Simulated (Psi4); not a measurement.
The Psi4 input:
```
memory 2 GB

molecule {
0 2
C     1.48255365    0.65932309   -0.01655837
C    -0.03154429    0.78395239    0.00248490
S    -0.84471660   -0.82371473    0.00823708
H    -0.37104627    1.31200621    0.89543533
H    -0.39297317    1.31674827   -0.87896880
H     1.93395512    1.64948226   -0.01949031
H     1.83064329    0.11841436    0.86042594
H     1.80883038    0.12313177   -0.90475459
}

set {
  basis sto-3g
  reference uks
}

energy('tpss')
print_variables()
```

Question: Predict the <S^2> from TPSS/STO-3G (Psi4).

Answer: 0.751

Question: Give the nuclear repulsion energy, which depends only on the geometry and the nuclear charges.

Answer: 98.6266 Eh

The <S^2> belongs to the state on which the SCF converged, which isn't shown to be the lowest.

Question: Roughly what does it cost on one core?

Answer: around 13 core-seconds (rough).
